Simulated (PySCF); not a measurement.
**NMR parameters of Ga(NMe2Et)H3**

Ga(NMe2Et)H3, C4H14GaN, point group C1.

Geometry:
| atom | x (Å) | y (Å) | z (Å) |
| --- | --- | --- | --- |
| Ga1 | 0.464 | -0.081 | -2.013 |
| N2 | 0.402 | -0.065 | 0.147 |
| C3 | 1.459 | -0.979 | 0.589 |
| C4 | 0.694 | 1.293 | 0.608 |
| C5 | -0.895 | -0.560 | 0.651 |
| C6 | -2.105 | 0.250 | 0.236 |
| H7 | 1.495 | -1.034 | 1.692 |
| H8 | 2.429 | -0.633 | 0.209 |
| H9 | 1.268 | -1.983 | 0.185 |
| H10 | -0.059 | 1.993 | 0.226 |
| H11 | 0.709 | 1.341 | 1.713 |
| H12 | 1.674 | 1.602 | 0.220 |
| H13 | -0.998 | -1.590 | 0.276 |
| H14 | -0.836 | -0.620 | 1.756 |
| H15 | -3.011 | -0.245 | 0.615 |
| H16 | -2.186 | 0.319 | -0.859 |
| H17 | -2.093 | 1.270 | 0.646 |
| H18 | 2.035 | 0.056 | -2.182 |
| H19 | -0.404 | 1.195 | -2.368 |
| H20 | -0.180 | -1.512 | -2.248 |

GIAO calculations in PySCF on the PBE0-D3(BJ)/def2-SVP structure: isolated species, non-relativistic, equivalent atoms averaged; basis pcSseg-1 (pcSseg-2 on Ga).

Task: Give the isotropic shieldings (ppm) with B3LYP, PBE, PBE0.

Result: 
| atoms | environment | B3LYP | PBE | PBE0 |
| --- | --- | --- | --- | --- |
| Ga1 | Ga bonded to N, 3 H | 1451 | 1410 | 1477 |
| N2 | nitrogen bonded to 3 C, Ga | 203.5 | 199.4 | 211.7 |
| C5 | carbon bonded to C, N, 2 H | 120.0 | 119.6 | 126.7 |
| C3/C4 | carbon bonded to N, 3 H | 131.3 | 131.4 | 137.2 |
| C6 | carbon bonded to C, 3 H | 165.0 | 165.8 | 170.6 |
| H18/H19/H20 | hydrogen on a Ga bonded to N | 27.08 | 26.64 | 26.93 |
| H13/H14 | hydrogen on a carbon bonded to C, N | 29.04 | 28.77 | 28.94 |
| H7/H8/H9/H10/H11/H12 | hydrogen on a carbon bonded to N | 29.05 | 28.81 | 28.93 |
| H15/H16/H17 | hydrogen on a carbon bonded to C | 29.99 | 29.80 | 29.88 |
| HOMO–LUMO gap (eV) | – | 7.54 | 5.95 | 7.97 |

Task: And the chemical shifts, against references computed in the same way?

Result: 
```tsv
atoms	nucleus, reference	B3LYP	PBE	PBE0
Ga1	⁷¹Ga, [Ga(H2O)6]3+	348	337	340
N2	¹⁵N, NH3	60.1	65.6	53.9
C5	¹³C, TMS	59.3	60.5	57.7
C3/C4	¹³C, TMS	47.9	48.7	47.2
C6	¹³C, TMS	14.2	14.2	13.8
H18/H19/H20	¹H, TMS	4.30	4.56	4.34
H13/H14	¹H, TMS	2.34	2.43	2.33
H7/H8/H9/H10/H11/H12	¹H, TMS	2.33	2.39	2.33
H15/H16/H17	¹H, TMS	1.39	1.40	1.38
```

Task: Which part of the shielding of Ga1 depends on the functional?

Result: Diamagnetic: B3LYP 2642, PBE 2642, PBE0 2643 ppm; paramagnetic: B3LYP -1191, PBE -1233, PBE0 -1165 ppm. The diamagnetic part, set mainly by inner electrons, hardly moves; the paramagnetic part goes with low-lying magnetically allowed excitations and carries the spread.

Task: What couplings does PBE/pcJ-1 (pcSseg-1 on Ga) (spin–dipole term only in couplings to heteroatoms) give?

Result: ¹J(C3,H7) = 131.5, ¹J(C5,H13) = 128.8, ¹J(C6,H15) = 122.6, ¹J(C5,C6) = 33.2, ¹J(N2,C3) = -2.3, ²J(H18,H19) = 15.1, ²J(H15,H16) = -12.9, ²J(H13,H14) = -11.7, ²J(H7,H8) = -11.0, ²J(C5,H15) = -3.0, ²J(N2,H18) = -2.9, ²J(C6,H13) = -2.4, ³J(H13,H15) = 7.8, ³J(C3,H10) = 5.4 Hz (averaged over equivalent pairs; isotopes ¹³C, ¹H, ¹⁵N).

Relativistic effects, spin–orbit coupling among them, are left out; they matter for Ga and for the light atoms bonded to it. The averaged H atoms aren't alike in the static structure (σ from 28 to 30 ppm); the average presumes fast exchange among these sites. Experimental scales use liquid or dissolved standards, which lie at an offset from isolated NH3 (liquid NH3: subtract about 20 ppm).

Wall time of the runs with 20 atoms in the input: B3LYP/pcSseg-1 Ga:pcSseg-2 NMR shielding, 2 min; PBE0/pcSseg-1 Ga:pcSseg-2 NMR shielding, 2.4 min; PBE/pcSseg-1 Ga:pcSseg-2 NMR shielding, 2.6 min; PBE/pcJ-1 Ga:pcSseg-1 indirect spin-spin coupling, 3.5 min. They ran on one thread of Intel Xeon at 2.5 GHz. The times give a sense of scale, and aren't a controlled comparison. The hosts were shared with other jobs.
